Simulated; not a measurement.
A set of 12 reactions (ligand exchange), with CCSD(T)/CBS values in kJ/mol:

| reaction | ΔE |
| --- | --- |
| `N=[C](Cl)[AlH][F]` + H–F → `[F][AlH][F]` + `N=CCl` | -169.1 |
| `C=CS[Si](F)(F)F` + H–F → `F[Si](F)(F)F` + `C=CS` | -91.5 |
| `C[SiH](S)CO` + H–F → `C[SiH](F)CO` + H₂S | -70.8 |
| `C[O][In]([CH3])[SH]` + HCl → `C[O][In]([CH3])[Cl]` + H₂S | -35.8 |
| `[SiH3]O[SiH3]` + `FC1NCO1` → `FC1OCN1[SiH3]` + `O[SiH3]` | 55.4 |
| `CO[Si](O)(O)O` + H₂S → `O[Si](O)(O)S` + CH₃OH | 49.1 |
| `C[S][Cd][Cl]` + `O[SiH3]` → `[SiH3][O][Cd][Cl]` + CH₃SH | 56.9 |
| `[BH2][GaH][O]CC` + `CB[SiH2]S` → `BS[SiH2]BC` + `CC[O][GaH2]` | -99.2 |
| `[SiH3][Al]([Cl])[SnH3]` + CH₃OH → `C[O][SnH3]` + `[SiH3][AlH][Cl]` | 35.9 |
| `[CH3][Al]([NH2])[SH]` + NH₃ → `[CH3][Al]([NH2])[NH2]` + H₂S | 30.7 |
| `C[Si](O)(F)F` + CH₃OH → `CO[Si](C)(O)F` + H–F | 41.4 |
| `F[SiH]1BO1` + H₂S → `S[SiH]1BO1` + H–F | 68.1 |

Isolated molecules relaxed with PBE0-D4/def2-TZVP; ΔE leaves out vibrations. CCSD(T)/CBS is the MP2 limit (def2-TZVPP, def2-QZVPP) plus CCSD(T) − MP2 in def2-TZVPP, frozen cores. This one scheme is used for every species. DFT in def2-TZVPP. B3LYP here is the variant with VWN-RPA as its local correlation; programs differ in this. def2 core potentials past Kr. For Cd, Ga, In, Sn outer-core shells are correlated without core-valence functions, which leaves a few kJ/mol of doubt a bond. Scalar relativity is left out up to krypton. One conformer a species, not always the lowest.

**Question.** Give the mean, mean absolute and largest difference (level minus CCSD(T)/CBS, kJ/mol) for: r2SCAN-D4, PBE0-D4, B3LYP-D4, ωB97X-V, B2PLYP, PBE0, HF/def2-TZVPP, SCS-MP2/def2-TZVPP, CCSD(T)/def2-TZVPP, HF/def2-QZVPP, MP2/def2-QZVPP, SCS-MP2/def2-QZVPP, MP2/CBS(def2), CCSD/CBS(def2). (Best estimate.)

**Answer.** The program gave:
```tsv
level	mean	mean absolute	largest
r2SCAN-D4	-1.0	3.1	-9.5
PBE0-D4	1.9	6.8	13.7
B3LYP-D4	-0.8	2.2	-6.1
ωB97X-V	-1.6	3.3	-6.8
B2PLYP	-2.1	5.4	-11.5
PBE0	1.3	4.7	13.0
HF/def2-TZVPP	-3.3	16.5	-31.7
SCS-MP2/def2-TZVPP	-2.3	4.8	-7.9
CCSD(T)/def2-TZVPP	-0.8	2.3	-7.1
HF/def2-QZVPP	-4.2	18.4	-34.1
MP2/def2-QZVPP	-0.9	2.7	-8.6
SCS-MP2/def2-QZVPP	-2.2	4.3	-8.5
MP2/CBS(def2)	-0.2	3.7	-7.5
CCSD/CBS(def2)	-0.2	3.1	-5.5
```

The largest T1 diagnostic in the set is 0.016, for `S[SiH]1BO1` (customary mark 0.02).

CCSD(T)/CBS is a level of theory with its own doubt, and the functionals carry their triple-zeta basis error, so these figures describe this set and don't rank the functionals.

Wall times of runs on species here (2 to 13 atoms): PBE0-D4/def2-TZVPP single point (37 runs), 0.15 to 6.5 s each on 2 to 4 threads, plus one NVIDIA H100 GPU for 4 of the runs; wB97X-V/def2-TZVPP single point (37 runs), 0.4 to 17 s each on 2 to 4 threads, plus one NVIDIA H100 GPU for 4 of the runs; MP2/def2-QZVPP single point (26 runs), 3.9 to 50 s each on 2 to 4 threads, plus one NVIDIA H100 GPU for 4 of the runs; PBE0-D4/def2-TZVP vibrational analysis (29 runs), 1.2 s to 3.5 min each on 2 to 4 threads, plus one NVIDIA H100 GPU for one of the runs. They ran on various AMD EPYC, Arm Neoverse and Intel Xeon processors (where recorded). Some hosts and some GPUs were shared with other jobs. The program was a development build.
